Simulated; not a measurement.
The nobelium ion No35+, configuration [Kr] 4d10 4f14 5s2 5p5.

All-electron calculation, Dirac Kohn-Sham, LB94 model potential, spin-unpolarised, spherical densities, finite nucleus; open shells fill j = l - 1/2 first; Fermi nuclear charge, rms radius 5.9 fm (estimated from 0.836 A^(1/3) + 0.57 fm). Program: a radial shooting solver on a logarithmic mesh with Libxc functionals.

Energy parts (eV):
kinetic: 1294122.60
electron-nucleus: -2545919.11
Hartree: 281565.37
(The LB94 potential has no energy functional, so no total or exchange-correlation energy is given.)

Orbitals (lengths in bohr, moments of r in powers of bohr; r(max) is where P^2 peaks):
orbital  occ.  eigenvalue (eV)      <r^2>      <r>  <1/r>    r(max)  small-component weight
1s1/2       2        -151065.7  0.0001924  0.01161  149.6  0.006629                1.63e-01
2s1/2       2        -30339.06   0.002779  0.04775  38.86   0.04108                3.93e-02
2p1/2       2        -29474.07   0.001856  0.03794  39.04   0.02823                3.97e-02
2p3/2       4        -22939.85   0.003007  0.04964  25.76   0.03860                3.19e-02
3s1/2       2        -8736.872    0.01805   0.1250  13.94    0.1168                1.37e-02
3p1/2       2        -8325.139    0.01597   0.1164  13.91    0.1071                1.37e-02
3p3/2       4        -6775.929    0.02192   0.1372  10.38    0.1274                1.14e-02
3d3/2       4        -6123.054    0.01621   0.1175  10.28   0.09703                1.14e-02
3d5/2       6        -5829.417    0.01776   0.1234  9.658    0.1023                1.08e-02
4s1/2       2        -3140.125    0.08131   0.2681  6.013    0.2579                5.23e-03
4p1/2       2        -2945.809    0.07962   0.2642  5.929    0.2525                5.16e-03
4p3/2       4        -2515.331     0.1038   0.3025  4.715    0.2902                4.27e-03
4d3/2       4        -2206.540    0.09965   0.2944  4.561    0.2761                4.08e-03
4d5/2       6        -2129.920     0.1067   0.3050  4.341    0.2862                3.88e-03
4f5/2       6        -1725.962    0.09282   0.2837  4.135    0.2358                3.57e-03
4f7/2       8        -1703.762    0.09587   0.2886  4.053    0.2401                3.49e-03
5s1/2       2        -1493.284     0.2925   0.5119  2.955    0.5069                2.15e-03
5p1/2       2        -1406.887     0.3016   0.5188  2.878    0.5122                2.08e-03
5p3/2       3        -1265.873     0.3715   0.5764  2.440    0.5741                1.81e-03

The highest occupied level is 5p3/2 at -1265.9 eV. The density falls to 0.001 e/bohr^3 at r = 1.28 bohr. For comparison, the ionisation energy in NIST's Atomic Spectra Database is 1260 eV (theoretical). In exact Kohn-Sham theory the highest level is minus the ionisation energy, but local and semilocal functionals leave it too shallow, through self-interaction and a potential that decays too fast; potentials with the right tail come closer. Summed over all electrons, <r^2> = 5.751 bohr^2, which gives a Langevin (diamagnetic) susceptibility term of -4.55 x 10^-6 cm^3/mol. The electron density at the nucleus is 1.452e+07 e/bohr^3.

Beside tabulated values, note that spin-unpolarised runs miss the spin-polarisation part of the exchange energy of open shells.

The calculation behind this took 0.15 s on one thread (processor not recorded).
